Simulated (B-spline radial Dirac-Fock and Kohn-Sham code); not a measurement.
**X-ray scattering factor of Mn²⁰⁺**

System: manganese as Mn²⁰⁺, [He] 2s2 2p1.

Calculated with an atomic code on a B-spline grid, using Dirac-Fock orbitals of the configuration average with a finite nucleus. f₀ is the Fourier transform of the spherical electron density, S the Waller-Hartree incoherent function, and s = sin θ/λ. The electron scattering factor follows from the Mott-Bethe formula f_e = 0.023934 Å⁻¹·(Z − f₀)/s².

```
s (Å⁻¹)     f₀      S  f_e (Å)
      0  5.000  0.000        –
   0.07  4.992  0.013   97.729
   0.08  4.990  0.017   74.833
    0.1  4.984  0.027   47.907
   0.12  4.977  0.039   33.281
   0.15  4.964  0.061   21.313
   0.18  4.948  0.087   14.813
   0.22  4.922  0.129    9.929
   0.27  4.883  0.192    6.605
   0.34  4.817  0.299    4.179
   0.41  4.737  0.425    2.885
   0.51  4.603  0.632    1.877
   0.62  4.431  0.886    1.281
   0.76  4.185  1.230    0.863
   0.94  3.840  1.670    0.573
   1.15  3.428  2.138    0.390
   1.41  2.945  2.607    0.266
   1.73  2.443  3.015    0.180
   2.13  1.986  3.341    0.121
   2.61  1.647  3.600    0.082
   3.21  1.413  3.854    0.055
   3.94  1.234  4.123    0.037
   4.84  1.041  4.400    0.024
```

f₀ starts at the number of electrons, 5, and has fallen to half at s ≈ 1.69 Å⁻¹. The sum of ⟨r²⟩ over the electrons is 0.2214 bohr². For an ion f_e diverges as s goes to zero, because of the net charge.
